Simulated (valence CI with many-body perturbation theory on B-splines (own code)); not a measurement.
The numbers below are computed, except where a source is named.
# Cm XXV in three bases

Level of theory: relativistic CI+MBPT: four valence electrons over a frozen Dirac-Fock core [Xe] 4f14, a basis of 7 s, 7 p, 8 d, 6 f, 4 g, 1 h functions for each j, with the one-electron correlation potential Σ1, the two-electron term Σ2, the three-electron term Σ3, Breit, model QED; selected CI, second order for the rest, scaled by the run's own slope (own B-spline code, finite nucleus).

No measured levels were compared; by estimate terms of the open shell hold to 2 to 4 % of their energy, and close levels can change places. Only levels of the ground parity were solved; by the run's estimate the other parity begins above the list, which can be wrong where configurations are misplaced.

The reference run has the lowest level (5d3/2^4) J=0 and an ionisation energy of 658.896 eV. Its largest variational space holds 18338 state functions.

Levels are named by their leading jj configuration (3d3/2^4 stands for four electrons in 3d with j = 3/2), which in mixed levels can hold well under half, so a name can repeat and another be missing. Letters in brackets count levels of one name in rising energy.

Changed runs:
A. basis 6 s, 6 p, 5 d, 5 f, 1 g
B. basis 5 s, 5 p, 4 d, 4 f

Excitation energies of the reference run in cm⁻¹, and shifts in cm⁻¹:

```
                    Level  Reference       A       B
      (5d3/2^3 5d5/2) J=1      95344    -230    -511
      (5d3/2^3 5d5/2) J=4     120570     -22    +387
      (5d3/2^3 5d5/2) J=2     122815    -129    +252
      (5d3/2^3 5d5/2) J=3     129489     -75    +501
(5d3/2^2 5d5/2^2) J=0 [a]     208678    -233    -521
(5d3/2^2 5d5/2^2) J=2 [a]     210225    -218     -19
(5d3/2^2 5d5/2^2) J=4 [a]     215384    -226    -160
(5d3/2^2 5d5/2^2) J=3 [a]     217323    -255     -68
    (5d3/2^2 5d5/2^2) J=5     227135    -126    +407
    (5d3/2^2 5d5/2^2) J=1     233483    -130    +510
    (5d3/2^2 5d5/2^2) J=6     234531     -47    +693
(5d3/2^2 5d5/2^2) J=3 [b]     241035     -70    +923
   Ionisation energy (eV)    658.896  -0.067  -0.148
```

Time and hardware: 3 timed runs behind this took 55 to 81 s of wall time each, on one thread of Arm Neoverse V1. The hosts were shared with other jobs, which can slow a run.
